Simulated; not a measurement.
Input (RI-MP2/def2-TZVPPD):
A basis named .json is the Basis Set Exchange file of that set.

Input:
```yaml
crystal:
  periodic: [false, false, false]
  atoms:
    - {symbol: W, position_ang: [-0.00000000, -0.00000000, -0.02294293]}
    - {symbol: H, position_ang: [0.00000000, 0.00000000, 1.69777656]}
basis:
  gaussian:
    orbitals: def2-TZVPPD.json
    fitting: {mean_field: def2-universal-jkfit, correlation: def2-TZVPPD-RIFIT.json}
total_charge: -1
magnetization: {spin_polarized: true, initial_magnetization: 4}
correlation: {method: mp2, electrons: outside_noble_gas}
```

End of the output:

```
mean field: 0.10 GiB planned
mean field evaluation 1: about -1817.7122 eV, gradient 1.7e1 eV
mean field evaluation 2: about -1819.9463 eV, gradient 1.1e1 eV
mean field evaluation 4: about -1820.6377 eV, gradient 8.9e-1 eV
mean field evaluation 8: about -1820.6769 eV, gradient 3.8e-5 eV
mean field evaluation 16: about -1816.6481 eV, gradient 1.5e1 eV
mean field evaluation 32: about -1819.4313 eV, gradient 1.3e-1 eV
mean field evaluation 64: about -1820.1865 eV, gradient 3.0e0 eV
mean field evaluation 96: about -1820.6760 eV, gradient 9.3e-2 eV
mean field evaluation 128: about -1820.6769 eV, gradient 2.5e-3 eV
mean field -1820.67685360 eV, -66.9086402708 hartree, gradient 2.5e-6 eV, S^2 6.696698; 15 other end points of the search recorded, 0 dependent functions left out
4 core orbitals not correlated
reference -1820.67685360 eV, -66.9086402708 hartree; 6, 2 occupied and 66, 70 virtual orbitals, 232 factors
second order -3.46428993 eV of doubles, -0.00000000 eV of singles
Total energy: -1824.14114353 eV, -67.0359505776 hartree
```

This state (charge -1, quintet) is run at the relaxed geometry of the species with charge 0 and multiplicity 6.

The determinant is spin-contaminated: <S^2> is 6.70 against 6.00 for a pure state.
